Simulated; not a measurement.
The same ligand exchange along the group Mg, Zn, Cd.

Calculated with an electronic-structure code (gas phase, PBE0-D4/def2-TZVP geometries, no zero-point term in ΔE). CBS: MP2 limit from def2 TZ/QZ plus the TZ coupled-cluster correction, frozen cores. Functionals use def2-TZVPP. Elements past krypton have def2 core potentials. For Cd, Mg outer-core shells are correlated without core-valence functions, which leaves a few kJ/mol of doubt a bond. Scalar relativity is left out up to krypton. Each species was taken in one conformer, which may not be the lowest.

```json
{"reaction": "`[SiH3][O][Mg][O][SiH3]` + `[SiH3]C#CS` → `[SiH3]C#CS[SiH3]` + `[OH][Mg][O][SiH3]`", "CCSD(T)/CBS(def2) (kJ/mol)": "?"}
{"reaction": "`[SiH3][O][Zn][O][SiH3]` + `[SiH3]C#CS` → `[SiH3]C#CS[SiH3]` + `[OH][Zn][O][SiH3]`", "CCSD(T)/CBS(def2) (kJ/mol)": "45"}
{"reaction": "`[SiH3][O][Cd][O][SiH3]` + `[SiH3]C#CS` → `[SiH3]C#CS[SiH3]` + `[OH][Cd][O][SiH3]`", "CCSD(T)/CBS(def2) (kJ/mol)": "43"}
```

Question: Fill in the missing values. (An estimate is asked.)

Answer: the program gave: `[SiH3][O][Mg][O][SiH3]` + `[SiH3]C#CS` → `[SiH3]C#CS[SiH3]` + `[OH][Mg][O][SiH3]`: +63.4 kJ/mol.

Largest T1 diagnostic: 0.016, for `[OH][Zn][O][SiH3]`.

Wall times of runs on species here: CCSD(T)/def2-TZVPP single point (6 runs), 8 s to 3.5 min each. They ran on 2 to 4 threads of various AMD EPYC and Arm Neoverse processors (where recorded), plus one NVIDIA H100 GPU for one of the runs. Some shared hosts and GPUs; development build.
